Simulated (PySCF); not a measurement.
# Excitation energy of Rn by level of theory

Rn [Rn] (1S) → Rn [Xe] 4f14 5d10 6s2 6p5 6d1 (high-spin determinant), as a difference of total energies. Calculation: PySCF 2.14, in aug-cc-pVTZ-PP with ECP60MDF; scalar relativity through the core potential. Correlated levels: valence: 5s2 5p6 5d10 frozen. The calculations carry no spin-orbit coupling.

```tsv
method	excitation energy (eV)
UHF	9.689
MP2 (valence)	10.150
SCS-MP2 (valence)	10.168
CCSD (valence)	10.047
CCSD(T) (valence)	10.064
```

How much does correlation contribute at CCSD(T) (valence)?

10.064 − (9.689) = 0.375 eV, measured against UHF.

The promoted electron is Rydberg-like, and one or two diffuse shells describe it only roughly, which tends to raise the upper state.

One determinant can mix LS terms or lose the atom's symmetry, so its energy needn't be that of a pure term.
